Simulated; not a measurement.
The program was given this input:
Input:
```yaml
crystal:
  periodic: [false, false, false]
  atoms:
    - {symbol: O, position_ang: [0.00700000, 0.37900000, -0.00000000]}
    - {symbol: H, position_ang: [-0.77590000, -0.17530000, -0.00000000]}
    - {symbol: H, position_ang: [0.76890000, -0.20370000, 0.00000000]}
basis:
  gaussian:
    orbitals: cc-pVTZ
magnetization: {spin_polarized: true, initial_magnetization: 2}
correlation: {method: ccsd_t}
```

**Question.** What does this run give for the SCF-reference <S^2>, T1 diagnostic, MP2 correlation energy, coupled-cluster correlation energy (without the perturbative part), total energy, number of basis functions?

**Answer.** 
- SCF-reference <S^2> = 2.006
- T1 diagnostic = 0.010
- MP2 correlation energy = -0.2125 Eh
- coupled-cluster correlation energy (without the perturbative part) = -0.2280 Eh
- total energy = -76.0537 Eh
- number of basis functions = 58
